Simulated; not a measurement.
Results of a calculation; reference values are marked as such.
Ionisation of Lr2+, [Rn] 5f14 7s1, to Lr3+, [Rn] 5f14, under several functionals. Dirac Kohn-Sham, spin-unpolarised, spherical densities, finite nucleus; a radial shooting solver on a logarithmic mesh with Libxc functionals.

functional                          E(Lr2+) (hartree)  Exc (hartree)  IE (eV)  -e(HOMO) (eV)  <r> HOMO (bohr)  IE error (eV)
BLYP                                      -37727.2923      -595.4968   22.020         18.334            2.996         +0.220
Wu-Cohen GGA                              -37723.6054      -591.7965   21.682         18.147            2.979         -0.118
AM05                                      -37708.6811      -576.7473   21.674         18.165            2.986         -0.126
PBE                                       -37725.7753      -593.9857   21.827         18.211            2.998         +0.027
B86b exchange with PBE correlation        -37727.9525      -596.1822   21.824         18.241            2.993         +0.024
exchange-only PBE                         -37719.2090      -587.3520   21.364         17.640            3.041         -0.436
PW91                                      -37728.5218      -596.7578   21.893         18.250            2.995         +0.093
OLYP                                      -37737.2067      -605.7310   21.681         17.797            3.037         -0.119

NIST Atomic Spectra Database: 21.80 eV (theoretical). Closest: B86b exchange with PBE correlation. The Delta-SCF values span 0.66 eV, the total energies 28.53 hartree. The highest occupied level is 7s1/2. Spin polarisation and multiplet splitting are left out, so open shells lie too high by an amount that depends on their filling.

Beside tabulated values, note that spin-unpolarised runs miss the spin-polarisation part of the exchange energy of open shells.

Cost: 16 timed runs behind this took 0.26 to 0.29 s of wall time each (median 0.27 s), on one thread (processor not recorded).
